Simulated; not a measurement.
The mean radii <r> (bohr) of the occupied orbitals of an atom or ion are listed with their occupations. Method: scalar-relativistic Kohn-Sham, exchange-only r2SCAN, spin-polarised, spherical densities, finite nucleus; meta-GGA in the generalised Kohn-Sham scheme; Fermi nuclear charge, rms radius of each element as measured or else 0.836 A^(1/3) + 0.57 fm; computed with a radial shooting solver on a logarithmic mesh with Libxc functionals.

| orbital | occ. | <r> |
|---|---|---|
| 1s down | 1 | 0.01200 |
| 1s up | 1 | 0.01200 |
| 2s down | 1 | 0.05031 |
| 2s up | 1 | 0.05031 |
| 2p up | 3 | 0.04811 |
| 2p down | 3 | 0.04811 |
| 3s up | 1 | 0.1301 |
| 3s down | 1 | 0.1300 |
| 3p up | 3 | 0.1363 |
| 3p down | 3 | 0.1363 |
| 3d up | 5 | 0.1247 |
| 3d down | 5 | 0.1247 |
| 4s up | 1 | 0.2792 |
| 4s down | 1 | 0.2793 |
| 4p up | 3 | 0.3043 |
| 4p down | 3 | 0.3043 |
| 4d up | 5 | 0.3147 |
| 4d down | 5 | 0.3147 |
| 4f up | 7 | 0.3048 |
| 4f down | 7 | 0.3048 |
| 5s up | 1 | 0.5696 |
| 5s down | 1 | 0.5689 |
| 5p up | 3 | 0.6451 |
| 5p down | 3 | 0.6443 |
| 5d up | 5 | 0.7444 |
| 5d down | 5 | 0.7438 |
| 6s up | 1 | 1.257 |
| 6s down | 1 | 1.264 |
| 6p up | 3 | 1.588 |
| 6p down | 3 | 1.602 |
| 5f up | 7 | 1.100 |
| 5f down | 5 | 1.119 |

Name the element and its charge. Open shells, if any, are filled with parallel spins first.

Answer. Z = 100, fermium, charge +2: Fm2+ in [Rn] 5f12. The 1s radius gives Z: for a bare nucleus <r> = (2 gamma + 1)/(2Z) with gamma = sqrt(1 - (Z/c)^2), 0.01184 bohr for Z = 100, and screening makes it slightly larger (0.01200 here). The occupations add up to 98, and the charge is Z minus that.

Time and hardware: the calculation behind this took 0.49 s on one thread of Intel Xeon Platinum 8259CL. The host was shared, so the time is rough.
